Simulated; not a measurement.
Reactions of `N[SiH](Cl)[AlH][OH]`.

Program: an electronic-structure code. Geometries: PBE0-D4/def2-TZVP. ΔE: electronic, gas phase. CCSD(T)/CBS is the MP2 limit (def2-TZVPP, def2-QZVPP) plus CCSD(T) − MP2 in def2-TZVPP, frozen cores. This one scheme is used for every species. Functionals use def2-TZVPP. B3LYP here is the variant with VWN-RPA as its local correlation; programs differ in this. For Br outer-core shells are correlated without core-valence functions, which leaves a few kJ/mol of doubt a bond. Scalar relativity is left out up to krypton. Each species was taken in one conformer, which may not be the lowest.

| reaction | HF/CBS(def2) (kcal/mol) | r2SCAN-D4 (kcal/mol) | ωB97M-V (kcal/mol) | B3LYP-D4 (kcal/mol) |
| --- | --- | --- | --- | --- |
| `N[SiH](Cl)[AlH][OH]` → `[NH2][AlH][OH]` + `[SiH]Cl` | 34.5 | 42.6 | 36.5 | 37.6 |
| `N[SiH](Cl)[AlH][OH]` + `CCN[SiH3]` → `C[SiH](N)Cl` + `[OH][AlH][CH2]N[SiH3]` | -4.5 | -9.3 | -10.6 | -7.2 |
| `N[SiH](Cl)[AlH][OH]` + `O=CC(O)F` → `N[Si@@H](Cl)[C@H](O)F` + `O=[CH][AlH][OH]` | 8.6 | 9.7 | 6.9 | 7.9 |
| `N[SiH](Cl)[AlH][OH]` + `N[SiH](N)F` → `N[Si@H](F)N[Si@@H](N)Cl` + `[OH][AlH2]` | -20.8 | -17.4 | -19.5 | -17.6 |
| `N[SiH](Cl)[AlH][OH]` + `[SiH3]CO[SiH3]` → `[OH][AlH][CH2]O[SiH3]` + `N[SiH]([SiH3])Cl` | 4.8 | -1.9 | -0.9 | 0.5 |
| `N[SiH](Cl)[AlH][OH]` + `C[SiH2]Br` → `N[SiH](Cl)Br` + `C[SiH2][AlH][OH]` | 1.8 | 0.0 | 0.6 | 0.9 |
| `N[SiH](Cl)[AlH][OH]` + `CCCl` → `N[SiH](Cl)CCl` + `[CH3][AlH][OH]` | -7.4 | -9.6 | -11.3 | -8.6 |
| `N[SiH](Cl)[AlH][OH]` + HCl → `N[SiH](Cl)Cl` + `[OH][AlH2]` | -28.1 | -24.6 | -26.2 | -23.6 |
| `N[SiH](Cl)[AlH][OH]` → `[OH][AlH][Cl]` + `N[SiH]` | 17.8 | 25.7 | 20.3 | 21.8 |
| `N[SiH](Cl)[AlH][OH]` → `[NH2][Al]([OH])[SiH2]Cl` | -9.0 | -9.4 | -8.5 | -8.7 |

Q: Give the CCSD(T)/CBS values in the same order. (An estimate is asked.)

A: Computed: 38.7, -8.3, 8.2, -18.1, -0.1, 0.6, -9.3, -24.3, 22.6, -9.4 kcal/mol.

Largest T1 diagnostic: 0.015, for `O=[CH][AlH][OH]`.

Wall times of runs on species here (2 to 14 atoms): PBE0-D4/def2-TZVPP single point (26 runs), 0.2 to 10 s each on 2 to 4 threads, plus one NVIDIA H100 GPU for one of the runs; PBE0-D4/def2-TZVP vibrational analysis (21 runs), 1.5 s to 5 min each on 2 to 4 threads, plus one NVIDIA H100 GPU for one of the runs. They ran on various AMD EPYC, Arm Neoverse and Intel Xeon processors (where recorded). Some hosts and some GPUs were shared, so the times are rough. The program was a development build.
